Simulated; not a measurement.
An input meant for the cluster Ta₅Si₃⁺ (charge 1, singlet).

```yaml
crystal:
  periodic: [false, false, false]
  atoms:
    - {symbol: Ta, position_ang: [-1.497645, 0.738516, -0.725583]}
    - {symbol: Ta, position_ang: [-0.397568, 1.781706, 1.374591]}
    - {symbol: Ta, position_ang: [1.370350, -0.105545, 0.412769]}
    - {symbol: Ta, position_ang: [0.545783, 0.184575, -2.214091]}
    - {symbol: Ta, position_ang: [0.945926, 2.208215, -0.737859]}
    - {symbol: Si, position_ang: [0.469099, -2.483340, 1.235899]}
    - {symbol: Si, position_ang: [-1.021362, -0.657730, 1.460150]}
    - {symbol: Si, position_ang: [-0.414573, -1.666385, -0.805876]}
basis:
  gaussian: {orbitals: def2-mTZVPP}
total_charge: 1
magnetization: {spin_polarized: true, initial_magnetization: 1}
hamiltonian: {xc: {name: SPW92}}
```

```sh
$ dft run in.yaml --threads 4 --pin off --events-out ev --progress --plain --max-ram 6963MiB
```

It prints (some lines left out):

```
Error: a molecule whose nuclei and cores have a total charge of 107 cannot have a net charge of 1 together with 1 unpaired electrons
```

Question: Something in this input is off. What?

Answer: The number of unpaired electrons doesn't fit the electron count. The program refused the input.

Cost: the run behind this (8 atoms in its input) lasted 0.05 s of wall time on 4 threads of Arm Neoverse V2. The host was shared, and the program was a development build.
